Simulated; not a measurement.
`C[Se]B(F)F` + acetaldehyde → `C[Se]C(C)=O` + `FBF`  (formal exchange of groups at the Se–B bond)

Gas-phase electronic energies from the program, PBE0-D4/def2-TZVP geometries. CCSD(T)/CBS is the MP2 limit (def2-TZVPP, def2-QZVPP) plus CCSD(T) − MP2 in def2-TZVPP, frozen cores. This one scheme is used for every species. Functionals use def2-TZVPP. B3LYP here is the variant with VWN-RPA as its local correlation; programs differ in this. For Se outer-core shells are correlated without core-valence functions, which leaves a few kJ/mol of doubt a bond. Scalar relativity is left out up to krypton. One conformer a species, not always the lowest.

Q: Is it downhill or uphill in electronic energy at CCSD(T)/CBS, and by how much? (An estimate is asked.)

A: the program gave: Uphill: ΔE = +0.55 eV.

Q: What do these levels give: PBE-D4, B3LYP-D4, ωB97X-V, B2PLYP, PBE, r2SCAN, PBE0, MP2/def2-TZVPP, SCS-MP2/def2-TZVPP, CCSD(T)/def2-TZVPP, HF/CBS(def2), MP2/CBS(def2)? (Estimate.)

A: the program gave: PBE-D4 0.45, B3LYP-D4 0.49, ωB97X-V 0.57, B2PLYP 0.53, PBE 0.49, r2SCAN 0.50, PBE0 0.57, MP2/def2-TZVPP 0.51, SCS-MP2/def2-TZVPP 0.53, CCSD(T)/def2-TZVPP 0.55, HF/CBS(def2) 0.69, MP2/CBS(def2) 0.50 eV.

Largest T1 diagnostic among the species: 0.014.

In def2-TZVPP, CCSD(T) changes the Hartree–Fock value by −0.15 eV (the triples alone add −0.05 eV) and MP2 changes it by −0.20 eV. The D4 term adds −0.05 eV with B3LYP and −0.03 eV with PBE0; it sums over pairs of atoms, weighted by their polarisabilities, and B3LYP, whose exchange is more repulsive, gets the larger term.

Wall times of runs on species here (4 to 11 atoms): PBE-D4/def2-TZVPP single point (4 runs), 0.75 to 2.6 s each; wB97X-V/def2-TZVPP single point (4 runs), 2 to 8 s each; PBE0-D4/def2-TZVP vibrational analysis (3 runs), 14 s to 1.8 min each; CCSD(T)/def2-TZVPP single point (4 runs), 4.1 s to 4.7 min each. They ran on 2 to 4 threads of Arm Neoverse V1 or Arm Neoverse V2 (where recorded). Some hosts were shared, so the times are rough. The program was a development build.
